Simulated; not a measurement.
CH6GeOSi can be A, `O=[CH][GeH2][SiH3]`, or B, `[CH3][Ge][O][SiH3]`.

Gas-phase electronic energies from the program, PBE0-D4/def2-TZVP geometries. CCSD(T)/CBS is the MP2 limit (def2-TZVPP, def2-QZVPP) plus CCSD(T) − MP2 in def2-TZVPP, frozen cores. Functionals use def2-TZVPP. B3LYP here is the variant with VWN-RPA as its local correlation; programs differ in this. For Ge outer-core shells are correlated without core-valence functions, which leaves a few kJ/mol of doubt a bond. Scalar relativity is left out up to krypton. Each species was taken in one conformer, which may not be the lowest.

A:

```xyz
10

O    -2.5381    1.0935    0.2216
C    -1.9161    0.0833    0.3909
Ge    0.0173    0.0708    0.9357
Si    1.3637   -0.1089   -1.0215
H    -2.4022   -0.9074    0.2240
H     0.2444   -1.1489    1.8499
H     0.3031    1.3674    1.7064
H     1.1437    1.0782   -1.8865
H     2.8006   -0.1919   -0.6511
H     0.9837   -1.3361   -1.7695
```

B:

```xyz
10

C     0.279    0.873   -2.077
Ge   -1.030   -0.148   -0.993
O    -0.003   -0.176    0.484
Si   -0.183   -0.797    1.991
H     0.471    1.834   -1.589
H    -0.066    1.048   -3.098
H     1.227    0.326   -2.101
H    -0.085    0.297    2.992
H    -1.505   -1.469    2.140
H     0.893   -1.789    2.251
```

Question: Which is lower in electronic energy at CCSD(T)/CBS, and by how much? (Best estimate.)

Answer: Computed: B, by 229.9 kJ/mol.

Question: Give E(B) − E(A) in kJ/mol with CCSD/def2-TZVPP, PBE-D4, MP2/def2-TZVPP, CCSD(T)/def2-TZVPP, PBE0-D4, B3LYP, HF/def2-TZVPP. (An estimate is asked.)

Answer: the program gave: CCSD/def2-TZVPP -219.8, PBE-D4 -197.1, MP2/def2-TZVPP -229.0, CCSD(T)/def2-TZVPP -214.9, PBE0-D4 -206.9, B3LYP -223.6, HF/def2-TZVPP -232.4. None reverses the order clearly.

Largest T1 diagnostic: 0.015.

From PBE to PBE0 (25 % exact exchange), in def2-TZVPP and without D4, E(B) − E(A) moves by −10.1 kJ/mol. In def2-TZVPP, CCSD(T) changes the Hartree–Fock value by +17.5 kJ/mol (the triples alone add +4.9 kJ/mol) and MP2 changes it by +3.5 kJ/mol.

Wall-clock times of runs on species here (10 atoms): PBE-D4/def2-TZVPP single point (2 runs), 2.3 to 4.9 s each on 2 to 4 threads; MP2/def2-QZVPP single point (2 runs), 11 to 21 s each on 2 to 4 threads, plus one NVIDIA H100 GPU for one of the runs; PBE0-D4/def2-TZVP relaxation (2 runs), 54 to 70 s each on 2 to 4 threads; PBE0-D4/def2-TZVP vibrational analysis, 7.9 min on 2 threads. The processor was Arm Neoverse V2 (where recorded). Some hosts and some GPUs were shared, and the program was a development build.
